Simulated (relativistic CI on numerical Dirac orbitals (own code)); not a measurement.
## Forbidden lines of Bk LIII

These numbers are calculated, not measured: Dirac-Coulomb-Breit CI, orbitals from a KLI potential per configuration, model QED, unscaled Slater integrals (own radial code, finite nucleus).

CI space (outside the closed core [Ar] 3d10): 4s²4p⁶4d⁹, 4s²4p⁶4d⁸4f, 4s²4p⁵4d¹⁰, 4s²4p⁵4d⁹4f, 4s4p⁶4d¹⁰, 4s4p⁶4d⁹4f, 4s²4p⁶4d⁸5s, 4s²4p⁶4d⁷4f5s, 4s²4p⁶4d⁸5p, 4s²4p⁶4d⁸5d, 4s²4p⁵4d⁹5s. Double excitations out of closed p, d and f shells are left out; levels of such configurations are missing from the list, as are those of other unlisted configurations, and high levels can miss mixing partners.

| λ vac (nm) | Lower | Upper | Type | A (s⁻¹) | E lower (Ry) | E upper (Ry) |
| --- | --- | --- | --- | --- | --- | --- |
| 3.7769 | 4s²4p⁶4d⁹ ²D5/2 [1] | 4s²4p⁶4d⁸4f ²G°9/2 [16] | M2 | 2.44e+05 | 0.0000 | 24.1276 |
| 14.574 | 4s²4p⁶4d⁸4f ⁴G°9/2 [7] | 4s²4p⁶4d⁸4f ²I°11/2 [44] | M1 | 1.50e+05 | 22.8102 | 29.0628 |
| 14.936 | 4s²4p⁶4d⁸4f ⁴H°11/2 [9] | 4s²4p⁶4d⁸4f ²I°11/2 [44] | M1 | 1.02e+06 | 22.9616 | 29.0628 |
| 15.591 | 4s²4p⁶4d⁸4f ⁴F°7/2 [5] | 4s²4p⁶4d⁸4f ²G°9/2 [38] | M1 | 2.09e+05 | 22.4687 | 28.3135 |
| 15.721 | 4s²4p⁶4d⁸4f ²H°9/2 [12] | 4s²4p⁶4d⁸4f ²H°9/2 [47] | M1 | 6.25e+05 | 23.4713 | 29.2678 |
| 16.559 | 4s²4p⁶4d⁸4f ⁴G°9/2 [7] | 4s²4p⁶4d⁸4f ²G°9/2 [38] | M1 | 7.44e+05 | 22.8102 | 28.3135 |
| 16.621 | 4s²4p⁶4d⁸4f ⁴F°7/2 [5] | 4s²4p⁶4d⁸4f ⁴H°9/2 [35] | M1 | 2.84e+05 | 22.4687 | 27.9515 |
| 16.784 | 4s²4p⁶4d⁸4f ²I°13/2 [6] | 4s²4p⁶4d⁸4f ²K°13/2 [37] | M1 | 9.48e+05 | 22.7016 | 28.1308 |
| 17.027 | 4s²4p⁶4d⁸4f ⁴H°11/2 [9] | 4s²4p⁶4d⁸4f ²G°9/2 [38] | M1 | 1.49e+05 | 22.9616 | 28.3135 |
| 17.112 | 4s²4p⁶4d⁹ ²D5/2 [1] | 4s²4p⁶4d⁹ ²D3/2 [2] | M1 | 3.19e+06 | 0.0000 | 5.3252 |
| 17.602 | 4s²4p⁶4d⁸4f ²I°13/2 [6] | 4s²4p⁶4d⁸4f ⁴I°11/2 [33] | M1 | 3.58e+06 | 22.7016 | 27.8788 |
| 17.724 | 4s²4p⁶4d⁸4f ⁴G°9/2 [7] | 4s²4p⁶4d⁸4f ⁴H°9/2 [35] | M1 | 4.39e+05 | 22.8102 | 27.9515 |
| 18.135 | 4s²4p⁶4d⁸4f ²G°9/2 [16] | 4s²4p⁶4d⁸4f ⁴F°9/2 [46] | M1 | 7.79e+05 | 24.1276 | 29.1524 |
| 18.262 | 4s²4p⁶4d⁸4f ⁴H°11/2 [9] | 4s²4p⁶4d⁸4f ⁴H°9/2 [35] | M1 | 2.91e+06 | 22.9616 | 27.9515 |
| 18.532 | 4s²4p⁶4d⁸4f ⁴H°11/2 [9] | 4s²4p⁶4d⁸4f ⁴I°11/2 [33] | M1 | 1.66e+05 | 22.9616 | 27.8788 |
| 18.819 | 4s²4p⁶4d⁸4f ²H°9/2 [12] | 4s²4p⁶4d⁸4f ²G°9/2 [38] | M1 | 9.10e+05 | 23.4713 | 28.3135 |
| 19.760 | 4s²4p⁶4d⁸4f ²H°11/2 [21] | 4s²4p⁶4d⁸4f ⁴F°9/2 [46] | M1 | 4.35e+05 | 24.5408 | 29.1524 |
| 20.340 | 4s²4p⁶4d⁸4f ²H°9/2 [12] | 4s²4p⁶4d⁸4f ⁴H°9/2 [35] | M1 | 1.99e+05 | 23.4713 | 27.9515 |
| 20.675 | 4s²4p⁶4d⁸4f ²H°9/2 [12] | 4s²4p⁶4d⁸4f ⁴I°11/2 [33] | M1 | 1.68e+05 | 23.4713 | 27.8788 |
| 27.224 | 4s²4p⁶4d⁸4f ⁴G°7/2 [26] | 4s²4p⁶4d⁸4f ⁴F°9/2 [46] | M1 | 5.92e+05 | 25.8052 | 29.1524 |

Terms are leading LS components. Brackets give the number of a level in order of energy, since labels repeat. The list gives strong lines, with weight on those to low levels, among the lowest 200 of 793 levels, so that lines to higher ones, which can be the strongest, are missing. Levels whose partners in the same complex of configurations lie outside the list can be far off, and so can their lines. Rates are taken at the computed energies, electric ones in the length gauge.

At this charge energies of transitions that change n are usually good to better than 1 %, and those within a shell (Δn = 0) to a few per cent.

LS names give the leading component of a level, which can be under half, so a name can repeat, a term be missing and a line seem to break the LS rules.

Time and hardware: the calculation behind this took 0.8 s (wall time) on one thread of Arm Neoverse V1. The host was shared, so the time is rough.
